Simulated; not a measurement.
The numbers below are computed, except where a source is named.
Neutral livermorium, 116 electrons, occupied as [Rn] 5f14 6d10 7s1 7p5 (a chosen configuration; the ground configuration is not known). Code: a radial shooting solver on a logarithmic mesh with Libxc functionals. Model: scalar-relativistic Kohn-Sham, XLYP, spin-polarised, spherical densities, finite nucleus; open shells are filled with parallel spins first (spin-orbit coupling, left out, can overturn this in heavy ions); Fermi nuclear charge, rms radius 6.12 fm (estimated from 0.836 A^(1/3) + 0.57 fm).

Unscreened Slater integrals over Kohn-Sham orbitals (hartree). They are taken over the spin-up orbitals.

integral      value
F0(7p,7p)   0.30958
F2(7p,7p)   0.16706
F0(7p,7s)   0.36026
G1(7p,7s)   0.17075
F0(7p,6d)   0.38080
F2(7p,6d)   0.12904
G1(7p,6d)  0.052746
G3(7p,6d)  0.043441
F0(7p,6p)   0.39247
F2(7p,6p)  0.094776
G0(7p,6p)  0.013992
G2(7p,6p)  0.019701
F0(7s,7s)   0.46529
F0(7s,6d)   0.52484
G2(7s,6d)   0.17455
F0(7s,6p)   0.55796
G1(7s,6p)  0.071272
F0(6d,6d)   0.64391
F2(6d,6d)   0.34665
F4(6d,6d)   0.23508
F0(6d,6p)   0.72351
F2(6d,6p)   0.36606
G1(6d,6p)   0.41799
G3(6d,6p)   0.26551
F0(6p,6p)   0.85580
F2(6p,6p)   0.46991

Derived for the open shells (J is the average intra-shell exchange parameter used in DFT+U). 7p: J = F2/5 = 0.03341 hartree.

The run behind this took 0.39 s on one thread of Arm Neoverse V2. The host was shared with other jobs.
